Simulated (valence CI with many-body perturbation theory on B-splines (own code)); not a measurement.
**Hs94+: E2, M1 decay**

Calculated by relativistic CI+MBPT: four valence electrons over a frozen Dirac-Fock core [Ne], radial functions for each j: 11 s, 11 p, 10 d, 8 f, 5 g, 2 h, with the one-electron correlation potential Σ1 (screened to all orders), the two-electron term Σ2, the three-electron term Σ3, Breit, model QED; selected single and double excitations, second order for the rest, scaled by the run's own slope (own B-spline code, finite nucleus).

The last digits are not significant, and no measured levels were compared; by estimate large intervals hold to a few tenths of a per cent, small ones and those within an open d or f shell to about a per cent. Among the levels kept, up to 690 cm⁻¹ of a level comes from second order outside the variational space, and about a tenth of that is noise between levels of different J, which matters for small intervals.

Lines 1 to 50 of 52 in falling wavelength, among levels below 8727.7 eV, chosen from the decays that carry over 1 % of a level's rate. Wavelengths and rates use the calculated energies. Electric multipoles are in the length gauge, E1 and E2 with the static RPA response of the core. Weak lines are less certain than strong ones. Lines between different terms over intervals too small for the method are left out, as are lines whose strength nearly cancels.

Levels are named by their leading jj configuration (3d3/2^4 stands for four electrons in 3d with j = 3/2), which in mixed levels can hold well under half, so a name can repeat and another be missing. Letters in brackets count levels of one name in rising energy.

```tsv
λ vac (Å)	Upper	Lower	Type	A (s⁻¹)	Branch %
5.256	(3s 3p1/2 3p3/2 3d5/2) J=4 [a]	(3s 3p1/2^2 3d5/2) J=3	M1	6.14e+10	10.7
5.200	(3s 3p1/2 3p3/2 3d3/2) J=3 [a]	(3s 3p1/2^2 3d3/2) J=2	M1	3.25e+10	1.0
5.198	(3s 3p1/2 3p3/2 3d3/2) J=0	(3s 3p1/2^2 3d3/2) J=1	M1	6.34e+10	9.1
5.191	(3s 3p1/2 3p3/2 3d3/2) J=1 [a]	(3s 3p1/2^2 3d3/2) J=1	M1	5.95e+10	2.1
5.177	(3s 3p1/2 3p3/2 3d5/2) J=5	(3s 3p1/2^2 3d5/2) J=3	E2	8.42e+09	13.7
5.155	(3s 3p1/2 3p3/2 3d5/2) J=1 [a]	(3s 3p1/2^2 3d5/2) J=2	M1	5.67e+10	1.2
5.142	(3s^2 3p3/2 3d5/2) J=4	(3s^2 3p1/2 3d5/2) J=3	M1	5.83e+10	46.9
5.142	(3s^2 3p3/2 3d5/2) J=4	(3s^2 3p1/2 3d5/2) J=3	E2	3.57e+09	2.9
5.138	(3s 3p1/2 3p3/2 3d3/2) J=4	(3s 3p1/2^2 3d3/2) J=2	E2	9.33e+09	3.5
5.132	(3s^2 3p3/2 3d5/2) J=4	(3s^2 3p1/2 3d5/2) J=2	E2	6.65e+09	5.4
5.115	(3s^2 3p1/2 3p3/2) J=1	(3s^2 3p1/2^2) J=0	M1	7.67e+10	100.0
5.094	(3s^2 3p3/2 3d5/2) J=2	(3s^2 3p1/2 3d5/2) J=2	M1	4.54e+10	2.2
5.089	(3s^2 3p1/2 3p3/2) J=2	(3s^2 3p1/2^2) J=0	E2	8.79e+09	100.0
5.081	(3s^2 3p3/2^2) J=2	(3s^2 3p1/2 3p3/2) J=2	M1	5.84e+10	18.8
5.081	(3s^2 3p3/2^2) J=2	(3s^2 3p1/2 3p3/2) J=2	E2	1.55e+10	5.0
5.055	(3s^2 3p3/2^2) J=2	(3s^2 3p1/2 3p3/2) J=1	M1	5.84e+10	18.8
5.055	(3s^2 3p3/2^2) J=2	(3s^2 3p1/2 3p3/2) J=1	E2	6.69e+09	2.2
5.014	(3s^2 3p3/2^2) J=0	(3s^2 3p1/2 3p3/2) J=2	E2	2.32e+10	9.2
4.994	(3s^2 3p3/2 3d5/2) J=1	(3s^2 3p1/2 3d5/2) J=2	M1	5.93e+10	1.7
4.988	(3s^2 3p3/2^2) J=0	(3s^2 3p1/2 3p3/2) J=1	M1	1.20e+11	47.8
4.002	(3s 3p1/2 3p3/2 3d3/2) J=4	(3s^2 3p1/2 3p3/2) J=2	E2	2.05e+10	7.7
3.987	(3s 3p1/2 3d3/2 3d5/2) J=5	(3s^2 3p1/2 3d5/2) J=3	E2	2.46e+10	1.0
3.984	(3s 3p1/2 3d3/2^2) J=3	(3s^2 3p1/2 3d3/2) J=2	E2	3.38e+10	3.4
3.972	(3s 3p1/2^2 3d3/2) J=2	(3s^2 3p1/2^2) J=0	E2	2.57e+10	15.4
3.961	(3p1/2^2 3d3/2^2) J=2	(3s 3p1/2^2 3d3/2) J=2	E2	4.96e+10	8.0
3.945	(3p1/2^2 3d3/2^2) J=2	(3s 3p1/2^2 3d3/2) J=1	E2	2.27e+10	3.6
3.930	(3p1/2^2 3d3/2 3d5/2) J=2	(3s 3p1/2^2 3d5/2) J=3	E2	2.93e+10	1.1
3.917	(3p1/2^2 3d3/2 3d5/2) J=1	(3s 3p1/2^2 3d5/2) J=3	E2	3.51e+10	1.2
3.906	(3p1/2^2 3d3/2^2) J=0	(3s 3p1/2^2 3d3/2) J=2	E2	7.64e+10	13.4
3.442	(3s 3p1/2 3p3/2 3d5/2) J=1 [a]	(3s^2 3p1/2 3p3/2) J=1	E2	6.97e+10	1.5
3.439	(3p1/2^2 3d5/2^2) J=4	(3s 3p1/2^2 3d5/2) J=2	E2	4.91e+10	1.1
3.435	(3s 3p1/2 3d3/2 3d5/2) J=3 [b]	(3s^2 3p1/2 3d3/2) J=2	E2	7.35e+10	1.0
3.434	(3s 3p1/2 3d5/2^2) J=4 [b]	(3s^2 3p1/2 3d5/2) J=3	E2	1.38e+11	2.6
3.434	(3p1/2^2 3d3/2 3d5/2) J=3	(3s 3p1/2^2 3d3/2) J=2	E2	4.52e+10	1.7
3.427	(3s 3p1/2 3d5/2^2) J=3 [b]	(3s^2 3p1/2 3d5/2) J=2	E2	1.18e+11	1.6
3.424	(3s 3p1/2^2 3d5/2) J=2	(3s^2 3p1/2^2) J=0	E2	9.18e+10	3.6
3.423	(3s 3p1/2 3d5/2^2) J=2 [b]	(3s^2 3p1/2 3d5/2) J=3	E2	1.09e+11	1.6
3.423	(3s 3p1/2 3d3/2 3d5/2) J=2 [b]	(3s^2 3p1/2 3d3/2) J=2	E2	7.60e+10	1.2
3.422	(3p1/2^2 3d5/2^2) J=2	(3s 3p1/2^2 3d5/2) J=2	E2	1.16e+11	2.2
3.421	(3p1/2^2 3d3/2 3d5/2) J=3	(3s 3p1/2^2 3d3/2) J=1	E2	2.89e+10	1.1
3.418	(3s 3p1/2 3d5/2^2) J=1 [a]	(3s^2 3p1/2 3d5/2) J=2	E2	1.02e+11	1.5
3.415	(3p1/2^2 3d5/2^2) J=4	(3s 3p1/2^2 3d5/2) J=3	E2	9.44e+10	2.0
3.414	(3s 3p1/2 3d5/2^2) J=0	(3s^2 3p1/2 3d5/2) J=2	E2	7.99e+10	1.3
3.414	(3s 3p1/2 3d3/2 3d5/2) J=1 [b]	(3s^2 3p1/2 3d3/2) J=2	E2	8.58e+10	1.6
3.412	(3p1/2^2 3d3/2 3d5/2) J=4	(3s 3p1/2^2 3d3/2) J=2	E2	6.80e+10	2.5
3.409	(3s 3p1/2 3d3/2 3d5/2) J=0	(3s^2 3p1/2 3d3/2) J=2	E2	9.33e+10	1.9
3.407	(3s 3p1/2 3p3/2 3d5/2) J=0	(3s^2 3p1/2 3p3/2) J=2	E2	9.07e+10	1.1
3.404	(3p1/2^2 3d3/2 3d5/2) J=2	(3s 3p1/2^2 3d3/2) J=1	E2	5.00e+10	1.8
3.394	(3p1/2^2 3d3/2 3d5/2) J=1	(3s 3p1/2^2 3d3/2) J=1	E2	6.76e+10	2.4
3.382	(3p1/2^2 3d5/2^2) J=0	(3s 3p1/2^2 3d5/2) J=2	E2	1.54e+11	2.5
```

The run behind this took 2.4 min on one thread of Arm Neoverse V1. The host was shared with other jobs.
